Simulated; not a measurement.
Gas-phase electronic energies from the program, PBE0-D4/def2-TZVP geometries. CBS: MP2 limit from def2 TZ/QZ plus the TZ coupled-cluster correction, frozen cores. Functionals use def2-TZVPP. HSE06 is defined as in plane-wave codes. For Ga outer-core shells are correlated without core-valence functions, which leaves a few kJ/mol of doubt a bond. Scalar relativity is left out up to krypton. Each species was taken in one conformer, which may not be the lowest.

Consider the formal exchange of groups at a Ga–C bond: `F[CH](F)[GaH2]` + `FC1(F)OC1(F)F` → `[F][GaH2]` + `FC(F)C1(F)OC1(F)F`.

`F[CH](F)[GaH2]`:

```xyz
7

F    -0.240   -1.535   -0.938
C    -0.360   -0.174   -0.784
F    -1.698    0.110   -0.741
Ga    0.537    0.329    0.960
H     0.031    0.280   -1.702
H     1.915    1.075    0.922
H    -0.185   -0.085    2.283
```

`FC1(F)OC1(F)F`:

Cartesian coordinates in Å:
```
F -0.208 0.647 -1.688
C -0.014 0.613 -0.385
F -0.281 1.792 0.141
O 1.158 0.000 0.046
C -0.044 -0.613 0.382
F -0.268 -1.792 -0.163
F -0.342 -0.647 1.666
```

`[F][GaH2]`:

```xyz
4

F     1.616    0.231    0.016
Ga   -0.125   -0.018   -0.001
H    -0.912    0.996    0.876
H    -0.580   -1.210   -0.891
```

`FC(F)C1(F)OC1(F)F`:

Z-matrix (Å, degrees):
```
C
F 1 1.345
C 1 1.512 2 109.2
F 1 1.347 2 108.5 3 118.7
H 1 1.093 2 109.3 3 -121.9
F 3 1.329 1 113.1 2 57.1
O 3 1.424 1 115.5 2 -78.5
C 3 1.450 1 123.8 2 -144.2
F 8 1.318 3 121.7 1 -154.2
F 8 1.326 3 123.0 1 -3.5
```

```csv
level,ΔE (kcal/mol),difference from CCSD(T)/CBS
LDA (SPW92),-36.1,4.2
PBE-D4,-36.3,4.0
revPBE-D4,-36.4,3.9
BLYP-D4,-37.5,2.8
r2SCAN-D4,-39.1,1.2
B97M-V,-40.4,-0.1
PBE0-D4,-37.7,2.6
r2SCAN0-D4,-39.6,0.7
HSE06-D4,-37.6,2.7
BHLYP-D4,-40.2,0.1
CAM-B3LYP-D4,-39.4,0.9
ωB97X-V,-39.3,1.0
ωB97M-V,-38.9,1.4
B2PLYP,-40.1,0.2
PBE-QIDH,-40.2,0.1
PBE,-35.9,4.4
revPBE,-35.3,5.0
BLYP,-36.8,3.5
r2SCAN,-38.9,1.4
PBE0,-37.4,2.9
r2SCANh,-39.1,1.2
r2SCAN0,-39.4,0.9
BHLYP,-40.1,0.2
CAM-B3LYP,-39.1,1.2
LC-ωPBE,-38.5,1.8
RPA@PBE/def2-TZVPP,-39.6,0.7
HF/def2-SVP,-41.0,-0.7
MP2/def2-SVP,-42.9,-2.6
CCSD/def2-SVP,-41.4,-1.1
CCSD(T)/def2-SVP,-41.3,-1.0
HF/def2-TZVPP,-41.6,-1.3
MP2/def2-TZVPP,-42.4,-2.1
SCS-MP2/def2-TZVPP,-42.1,-1.8
CCSD/def2-TZVPP,-40.7,-0.4
CCSD(T)/def2-TZVPP,-40.6,-0.3
HF/def2-QZVPP,-42.1,-1.8
MP2/def2-QZVPP,-42.5,-2.2
SCS-MP2/def2-QZVPP,-42.2,-1.9
HF/CBS(def2),-42.1,-1.8
MP2/CBS(def2),-42.2,-1.9
CCSD(T)/CBS,-40.3,0
```

Largest T1 diagnostic among the species: 0.014.

Leaving LDA and LC-ωPBE aside and taking each functional with its dispersion term where it has one, the values spread over 4.1 kcal/mol, from B97M-V to PBE-D4. At CCSD(T), def2-SVP lies −1.0 kcal/mol from the extrapolated value and def2-TZVPP −0.3 kcal/mol. From PBE to PBE0 (25 % exact exchange), in def2-TZVPP and without D4, ΔE moves by −1.4 kcal/mol.

CCSD(T)/CBS has its own doubt, a few kJ/mol and more with outer-core shells, so smaller differences from it don't rank the levels.

Wall times of runs on species here (4 to 10 atoms): revPBE-D4/def2-TZVPP single point (4 runs), 0.95 to 1.8 s each on 2 to 4 threads, plus one NVIDIA H100 GPU for one of the runs; CAM-B3LYP-D4/def2-TZVPP single point (4 runs), 1.4 to 2.9 s each on 2 to 4 threads, plus one NVIDIA H100 GPU for one of the runs; CCSD(T)/def2-SVP single point (4 runs), 1.7 to 4.2 s each on 2 to 4 threads, plus one NVIDIA H100 GPU for one of the runs; wB97X-V/def2-TZVPP single point (4 runs), 1.9 to 7 s each on 2 to 4 threads, plus one NVIDIA H100 GPU for one of the runs; CCSD(T)/def2-QZVPP single point, 7 s on one NVIDIA H100 GPU, with 2 threads; PBE0-D4/def2-TZVP vibrational analysis (4 runs), 27 to 91 s each on 2 to 4 threads, plus one NVIDIA H100 GPU for one of the runs. They ran on Arm Neoverse V2 or Intel Xeon 6975P-C (where recorded). Some hosts and some GPUs were shared, so the times are rough. The program was a development build.
